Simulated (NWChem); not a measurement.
```csv
,SMILES,formula,geometry optimised at
A,F/C=C\C=C/F,C4H4F2,PBE0/def2-SVP
B,C(F)(=CC=C)F,C4H4F2,PBE0/def2-SVP
C,CC(F)(F)[SiH3],C2H6F2Si,PBE0/def2-SVP
D,C[SiH2]C(F)F,C2H6F2Si,PBE0/def2-SVP
```

Task: Rank by dipole moment, lowest first, as NWChem gives it at B3LYP/def2-SVP. Flexible species stand in one conformer each, which need not be the lowest.

Result: A (0.00 D), B (0.76 D), D (1.45 D), C (1.88 D)
